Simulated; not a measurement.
Question: Isoelectronic series with 3 electrons, each ion in its NIST ground configuration. Calculated with a radial shooting solver on a logarithmic mesh with Libxc functionals: scalar-relativistic Kohn-Sham, BLYP, spin-unpolarised, spherical densities, point nucleus. Total energies (hartree) and mean radii <r> (bohr):

ion    configuration  E (hartree)       2s       1s
Li          [He] 2s1     -7.47581    3.885   0.5821
O5+         [He] 2s1    -64.22826   0.8951   0.1980
Ar15+       [He] 2s1   -347.82602   0.3568  0.08493
V20+        [He] 2s1   -575.87873   0.2736  0.06587
Ni25+       [He] 2s1   -862.66377   0.2214  0.05368
As30+       [He] 2s1  -1209.45301   0.1855  0.04518
Sr35+       [He] 2s1  -1617.83156   0.1592  0.03891
Tc40+       [He] 2s1  -2089.73585   0.1391  0.03408
Cd45+       [He] 2s1  -2627.50289   0.1231  0.03023
I50+        [He] 2s1  -3233.93394   0.1101  0.02708
Ce55+       [He] 2s1   -3912.3771  0.09931  0.02445
Eu60+       [He] 2s1   -4666.8351  0.09014  0.02221
Er65+       [He] 2s1   -5502.1078  0.08223  0.02027
Ta70+       [He] 2s1   -6423.9824  0.07533  0.01858
Pt75+       [He] 2s1   -7439.4935  0.06921  0.01707
Bi80+       [He] 2s1   -8557.2845  0.06374  0.01572
Ra85+       [He] 2s1   -9788.1232  0.05879  0.01449
Np90+       [He] 2s1  -11145.6614  0.05426  0.01336
Cf95+       [He] 2s1  -12647.5940  0.05008  0.01231

Estimate the row of Al10+ ([He] 2s1).

Answer: E (hartree) -177.51788; 2s 0.5106; 1s 0.1190.

Run times: 20 timed runs behind this took 0.03 to 0.05 s of wall time each (median 0.04 s), on one thread (processor not recorded).
